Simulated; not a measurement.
Exchange energies: the exact (Fock) value of the Kohn-Sham orbitals and density-functional approximations, as 100 (|E| - |E exact|)/|E exact|, negative where the magnitude is too small. Species: Og [Rn] 5f14 6d10 7s2 7p6; Li2+ 1s1. Method: non-relativistic Kohn-Sham, LDA (Slater exchange, Perdew-Wang correlation), spin-polarised, spherical densities, point nucleus; computed with a radial shooting solver on a logarithmic mesh with Libxc functionals. Every spin shell is full or empty, so the densities are truly spherical. Functionals are evaluated on that one density, not self-consistently.

functional	Og	Li2+
exact (hartree)	-645.651	-0.921401
LDA	-3.22	-14.18
B88	+0.01	-0.77
PBE	-0.35	-1.98
PW91	0.00	-1.68
PW86	-0.54	-0.22
G96	+0.45	-0.32
APBE	+0.14	-0.43
revTPSS	-0.90	+0.05
SCAN	-0.09	+0.06
Tao-Mo	-0.84	+0.08

Of two timed runs behind this, the shorter took 0.05 s of wall time and the longer 0.33 s, on one thread (processor not recorded).
